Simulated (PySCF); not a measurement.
C4H5Br, SMILES C(Br)=C=CC. Atoms are numbered in the order given.

```xyz
10

C     -3.3974     0.0934    -0.3205
C     -2.2583    -0.8732    -0.2228
C     -1.0121    -0.6125    -0.5357
C      0.2267    -0.3474    -0.8456
Br     1.4741     0.3373     0.4076
H     -3.0667     1.0729    -0.6907
H     -4.1772    -0.2933    -0.9966
H     -3.8689     0.2327     0.6659
H     -2.4883    -1.8845     0.1417
H      0.6532    -0.4958    -1.8407
```

The structure is a stationary point at PBE0-D3(BJ)/def2-SVP.

All values below come from PBE/def2-TZVP in PySCF.

Atomic charges (e):

| atom | meta-Löwdin | IAO | Löwdin |
|---|---|---|---|
| C1 | -0.34 | -0.43 | -0.29 |
| C2 | -0.12 | -0.15 | -0.18 |
| C3 | -0.01 | 0.00 | -0.11 |
| C4 | -0.20 | -0.27 | -0.43 |
| Br5 | -0.02 | 0.02 | 0.30 |
| H6 | 0.13 | 0.16 | 0.13 |
| H7 | 0.13 | 0.16 | 0.13 |
| H8 | 0.13 | 0.16 | 0.14 |
| H9 | 0.14 | 0.17 | 0.16 |
| H10 | 0.15 | 0.18 | 0.14 |

Computed Mayer and Wiberg (Löwdin basis) orders of the bonds:
| bond | Mayer | Wiberg |
|---|---|---|
| C1–C2 | 0.98 | 1.30 |
| C2–C3 | 1.91 | 2.01 |
| C3–C4 | 1.92 | 2.12 |
| C4–Br5 | 1.10 | 1.61 |
| C1–H6 | 0.97 | 0.90 |
| C1–H7 | 0.95 | 0.89 |
| C1–H8 | 0.95 | 0.89 |
| C2–H9 | 0.92 | 0.80 |
| C4–H10 | 0.92 | 0.85 |
